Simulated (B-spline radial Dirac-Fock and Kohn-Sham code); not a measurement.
**Electron momentum distribution of Bk: Compton profiles**

System: atomic berkelium, configuration [Rn] 5f8 6d1 7s2 (not the ground configuration).

These are calculated numbers from an atomic code on a B-spline grid; the model is the impulse approximation on Dirac-Fock densities. pz is in atomic units of momentum; subshell profiles are per electron, for a selection of subshells; open shells are spread over both j values by their weights.

```csv
pz,J total,J 2p1/2,J 5p1/2,J 7s1/2
0,13.83,0.0117,0.139,1.78
0.1,13.37,0.0117,0.139,1.56
0.2,12.32,0.0117,0.139,1.06
0.3,11.26,0.0117,0.139,0.572
0.4,10.48,0.0117,0.139,0.261
0.5,9.962,0.0117,0.139,0.117
0.6,9.583,0.0117,0.138,0.0698
0.8,8.884,0.0117,0.138,0.0607
1,8.147,0.0117,0.136,0.0517
1.2,7.452,0.0117,0.134,0.0342
1.4,6.867,0.0117,0.131,0.0192
1.6,6.400,0.0117,0.126,0.0101
1.8,6.026,0.0117,0.120,0.00570
2,5.712,0.0117,0.113,0.00410
2.5,5.020,0.0117,0.0923,0.00369
3,4.348,0.0117,0.0692,0.00301
4,3.195,0.0117,0.0318,0.000976
5,2.496,0.0117,0.0146,0.000424
7,1.829,0.0117,0.0107,0.000316
10,1.170,0.0116,0.00521,6.09e-05
15,0.5854,0.0112,0.00111,3.69e-05
20,0.3371,0.0104,0.000902,8.47e-06
30,0.1376,0.00792,0.000135,4.36e-06
40,0.06700,0.00530,6.38e-05,1.67e-06
60,0.02227,0.00201,4.16e-05,< 1e-6
100,0.005451,0.000317,6.93e-06,< 1e-6
```

J(0) = 13.83. The 7s1/2 subshell gives the largest part, 26 %.

Mean momentum ⟨p⟩ by subshell (a.u.): 1s1/2 124, 2s1/2 43.9, 2p1/2 56.7, 2p3/2 44.0, 3s1/2 21.5, 3p1/2 25.6, 3p3/2 21.8, 3d3/2 26.2, 3d5/2 25.1, 4s1/2 11.6, 4p1/2 13.0, 4p3/2 11.5, 4d3/2 13.0, 4d5/2 12.5, 4f5/2 13.8, 4f7/2 13.6, 5s1/2 5.90, 5p1/2 6.36, 5p3/2 5.62, 5d3/2 5.75, 5d5/2 5.54, 5f5/2 4.47, 5f7/2 4.35, 6s1/2 2.50, 6p1/2 2.53, 6p3/2 2.08, 6d3/2 1.33, 6d5/2 1.24, 7s1/2 0.612.
